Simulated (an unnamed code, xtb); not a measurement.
# Relative energy of two isomers of C4H3F3N2

We compare I, `FC(F)(F)c1cnc[nH]1`, a singlet, with II, `FC(F)(F)c1ncc[nH]1`, a singlet. Both are isolated molecules in the gas phase, relaxed with r2SCAN-D4/def2-SVP.

Question: Estimate which is lower in electronic energy at CCSD(T)/def2-SVP + ΔMP2/def2-TZVPP, and by roughly how much.

Answer: Too close to call at this level: CCSD(T)/def2-SVP + ΔMP2/def2-TZVPP gives E(II) − E(I) = +3.84 kJ/mol.

How the difference moves with the method:

```csv
level,geometry,E(II) − E(I) (kJ/mol),departure from the last row (kJ/mol),"job, with rough time for the two"
GFN2-xTB,GFN2-xTB,+6.82,+2.98,optimisation
HF/STO-3G,GFN2-xTB,+0.85,−3.00,"single point, 0.62 s"
r2SCAN-D4/def2-SVP//GFN2-xTB,GFN2-xTB,−0.81,−4.65,"single point, 6.6 s"
r2SCAN-D4/def2-SVP,r2SCAN-D4/def2-SVP,+2.22,−1.62,"optimisation, 2.2 min"
HF/def2-SVP,r2SCAN-D4/def2-SVP,+6.22,+2.38,part of the CCSD(T) run
MP2/def2-SVP,r2SCAN-D4/def2-SVP,+1.02,−2.82,part of the CCSD(T) run
CCSD(T)/def2-SVP,r2SCAN-D4/def2-SVP,+3.44,−0.41,single point
CCSD(T)/def2-SVP + ΔMP2/def2-TZVPP,r2SCAN-D4/def2-SVP,+3.84,,"single point, 2.8 min"
```

As drawn, both hold the same kinds of bond in the same numbers.

The largest departure from CCSD(T)/def2-SVP + ΔMP2/def2-TZVPP is that of r2SCAN-D4/def2-SVP//GFN2-xTB, 4.65 kJ/mol. The last row adds to CCSD(T) the change of the MP2 difference between the two basis sets, here +0.41 kJ/mol.

With thermal terms from frequencies at re-optimised GFN2-xTB minima (ideal gas, soft modes damped towards free rotors, one conformer each, 298.15 K, 1 atm): the zero-point term adds +0.17 kJ/mol; ΔH is +3.86 and ΔG +4.66 kJ/mol.

The correlated steps freeze 9 core orbitals. Run with the unnamed code, xtb 6.7.1; the last row on 4 threads of Arm Neoverse N1 on a shared host.

Wall-clock times with 12 atoms in the input: unnamed code (10 runs), 0.3 s to 1.8 min each. They ran on 4 threads of Arm Neoverse N1. The times give a sense of scale. The machines were shared, so the times are rough. The unnamed code was a development build.
